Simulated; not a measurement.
Values are calculated unless marked as measured or tabulated.
Species: Bh. Configuration: [Rn] 5f14 6d5 7s2. Code: a radial shooting solver on a logarithmic mesh with Libxc functionals. Model: scalar-relativistic Kohn-Sham, PBEsol, spin-polarised, spherical densities, finite nucleus; open shells are filled with parallel spins first (spin-orbit coupling, left out, can overturn this in heavy ions); Fermi nuclear charge, rms radius 5.97 fm (estimated from 0.836 A^(1/3) + 0.57 fm); hard spherical wall at 2.5 bohr.

Radial electron density D(r) = 4 pi r^2 rho(r):

r (bohr)  D(r) (e/bohr)  spin D(r)
0.001388          71.55  -0.000285
0.00159           81.24  -0.000320
0.001822          91.62  -0.000356
0.002088          102.5  -0.000392
0.002392          113.7  -0.000428
0.00274           124.9  -0.000462
0.003139          135.6  -0.000495
0.003597          145.4  -0.000525
0.004154          154.2  -0.000554
0.004759          160.3  -0.000583
0.005452          163.9  -0.000615
0.006247          164.5  -0.000658
0.007157          162.3  -0.000718
0.008199          157.5  -0.000798
0.009394          151.3  -0.000889
0.01076           144.9  -0.000949
0.01233           140.6  -0.000876
0.01413           140.3  -0.000452
0.01618           145.7   0.000738
0.01854           157.5    0.00341
0.02124           174.7    0.00870
0.02434           194.0     0.0183
0.02788           210.9     0.0343
0.03195           220.2     0.0593
0.0366            218.5     0.0952
0.04193           206.6      0.142
0.04804           189.8      0.198
0.05504           177.0      0.252
0.06306           176.1      0.289
0.07224           188.8      0.291
0.08277           207.4      0.242
0.09483           218.4      0.144
0.1086            210.8     0.0304
0.1245            185.9    -0.0369
0.1426            158.3    0.00570
0.1634            145.5      0.172
0.1872            152.3      0.386
0.2144            165.4      0.500
0.2457            164.6      0.404
0.2815            141.1      0.155
0.3251            103.6   -0.00881
0.3724            75.84      0.178
0.4267            65.07      0.663
0.4888            65.33       1.08
0.5601            65.17       1.02
0.6417            58.82      0.465
0.7351            48.21     -0.104
0.8422            37.65    -0.0402
0.9649            29.40      0.973
1.105             23.50       2.68
1.267             19.29       4.40
1.451             16.07       5.37
1.662             12.78       5.06
1.905             8.255       3.40
2.182             2.842       1.15

D(r) has 5 maxima, at r = 0.00600, 0.0335, 0.0964, 0.229, 0.525 bohr, and minima at 0.0134, 0.0596, 0.166, 0.448 bohr, inside which lie 1.79, 10.62, 30.31, 63.11 electrons.

The run behind this took 0.44 s (wall time) on one thread (processor not recorded).
